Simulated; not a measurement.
**Tl(CCH)3 in a box, plane waves**

DFT PBE, spin-orbit coupling, plane waves, PAW, molecule in a box. The geometry was relaxed with Gaussian bases (r2SCAN; Tl def2-SVP with ECP60, C def2-SVP, H def2-SVP).

```yaml
crystal:
  lattice:
    - [15.62, 0.0, 0.0]
    - [0.0, 9.0, 0.0]
    - [0.0, 0.0, 16.68]
  atoms:
    - { symbol: Tl, position: [0.42869654, 0.5, 0.49989029] }
    - { symbol: C, position: [0.36080794, 0.5, 0.61020743] }
    - { symbol: C, position: [0.32201665, 0.5, 0.67382134] }
    - { symbol: H, position: [0.28809219, 0.5, 0.729997] }
    - { symbol: C, position: [0.36080794, 0.5, 0.38957374] }
    - { symbol: C, position: [0.32201665, 0.5, 0.32595983] }
    - { symbol: H, position: [0.28809219, 0.5, 0.26978417] }
    - { symbol: C, position: [0.5646338, 0.5, 0.49989029] }
    - { symbol: C, position: [0.6428694, 0.5, 0.49989029] }
    - { symbol: H, position: [0.71177785, 0.5, 0.49989029] }
basis:
  ecutwfc: 420
  ecutrho_ratio: 4
kpoints:
  mp_grid: { grid: [1, 1, 1] }
hamiltonian:
  xc: pbe
scf:
  occupations: { method: gaussian, width: 0.01 }
output:
  forces: true
  eigenvalues: true
  populations: true
  write_density: true
  write_potential: true
  elf: true
  volumetric_format: npy
magnetization:
  noncollinear: true
  spin_orbit: true
```

Command:
```sh
dft run input.yaml --threads 2 --pin off --max-ram 5120MiB --backend cpu --events-out ev --progress --plain --runs-dir out
```
It took 33 s on 2 threads of Arm Neoverse V1 (shared host), peak memory 3 GiB.

(1) How does the SCF go?

(2) Which levels lie next to the highest filled one (eV, counted from it)?

(3) What forces are left at this geometry, relaxed with Gaussian bases (eV/Å)?

The highest of the empty levels listed lie near the vacuum level and may be states of the box.

The forces come from the other functional as well as from the basis.

No frequency check is given that shows the relaxed geometry to be a minimum.

## Answers

(1) 
```
SCF iter   1: F=—  HF=-13034.132502 eV  |F-HF|=—  |Δ(HF+E_count)|=         —  Δρ=2.98e-2
preconditioner: auto → Resta (q_TF=auto, 1.384 Å⁻¹)  ε∞=1.2  [insulator: Δε(μ)=6.200 eV  Ē_g=11.222 eV  σ=0.010 eV  W_gap=1.00  n_
spin=Noncollinear: Resta preconditioning applied to the charge; magnetization (m_x, m_y, m_z) channels mix plain (no charge-respon
SCF iter   2: F=—  HF=-13025.108274 eV  |F-HF|=—  |Δ(HF+E_count)|=    9.02e0  Δρ=1.45e-2
SCF iter   3: F=—  HF=-13023.559104 eV  |F-HF|=—  |Δ(HF+E_count)|=    1.55e0  Δρ=5.34e-3
...
SCF iter   6: F=—  HF=-13023.466083 eV  |F-HF|=—  |Δ(HF+E_count)|=   1.28e-3  Δρ=1.59e-4
SCF iter   7: F=—  HF=-13023.466065 eV  |F-HF|=—  |Δ(HF+E_count)|=   1.82e-5  Δρ=5.70e-5
SCF iter   8: F=—  HF=-13023.466043 eV  |F-HF|=—  |Δ(HF+E_count)|=   2.17e-5  Δρ=3.27e-5
SCF iter   9: F=—  HF=-13023.466123 eV  |F-HF|=—  |Δ(HF+E_count)|=   7.93e-5  Δρ=7.60e-6
SCF iter  10: F=-13023.466122 eV  HF=-13023.466122 eV  |F-HF|=4.55e-8  |Δ(HF+E_count)|=   4.22e-7  Δρ=2.17e-6
```

(2) Filled: -0.15, -0.15, -0.14, -0.14, -0.10, -0.10, -0.04, -0.04, 0.00, 0.00. Empty: 3.95, 3.95, 5.14, 5.14, 6.21, 6.21, 6.24, 6.24.

(3) 
```
Tl   0.00  0.00  0.00
C   -0.14  0.00  0.24
C    0.18  0.00 -0.30
H    0.07  0.00 -0.14
C   -0.14  0.00 -0.24
C    0.18  0.00  0.30
H    0.07  0.00  0.14
C    0.29  0.00  0.00
C   -0.38  0.00  0.00
H   -0.15  0.00  0.00
```
